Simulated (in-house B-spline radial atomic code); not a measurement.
# Cm3+: [Xe] 4f14 (5d3/2)3 (5d5/2)6 (5f5/2)2 (5f7/2)5 6s2 6p6 9s1 (an excited or competing configuration)

Computed with a B-spline radial code for spherical atoms: Dirac-Hartree-Fock, average of the jj configuration, Fermi nucleus of rms radius 5.81532 fm.

Z_r = [3n² - l(l+1)]/(2<r>); Z_e = n√(-2ε); the last column is Slater's effective charge. Values are occupation-weighted means over j. An effective charge above Z reflects the relativistic contraction of the inner shells.

```tsv
shell	electrons	ε (eV)	<r> (bohr)	Z_r	Z_e	Slater
1s	2	-129250	0.01281	117.12	97.47	95.70
2s	2	-24774	0.05288	113.46	85.34	91.85
2p	6	-20738	0.04977	100.45	78.08	91.85
3s	2	-6463	0.1378	97.94	65.38	84.75
3p	6	-5321.4	0.1421	87.98	59.33	84.75
3d	10	-4198.3	0.1313	79.99	52.70	74.85
4s	2	-1769.4	0.2984	80.42	45.62	68.25
4p	6	-1385.9	0.3203	71.81	40.37	68.25
4d	10	-962.54	0.3342	62.83	33.64	56.85
4f	14	-549.97	0.3272	55.02	25.43	45.45
5s	2	-449.71	0.6163	60.84	28.75	38.35
5p	6	-323.62	0.6878	53.07	24.39	38.35
5d	9	-177.63	0.8047	42.87	18.07	25.20
6s	2	-103.11	1.337	40.38	16.52	13.15
6p	6	-67.63	1.589	33.36	13.38	13.15
5f	7	-50.992	1.124	28.02	9.68	16.90
9s	1	-9.1389	9.026	13.46	7.38	4.00
```

The least bound orbital is 9s1/2 at -9.139 eV, and it is also the most diffuse (<r> = 9.026 bohr). The part-filled 5d shell lies below the filled 6p shell in orbital energy.

For the 1s electron the small component carries 14.1 % of the norm, the zero-frequency Breit interaction raises the level by 593.9 eV, self-energy by 417.3 eV, and vacuum polarisation lowers it by 111 eV.

The calculation behind this took 1.7 s (wall time) on one thread (processor not recorded).
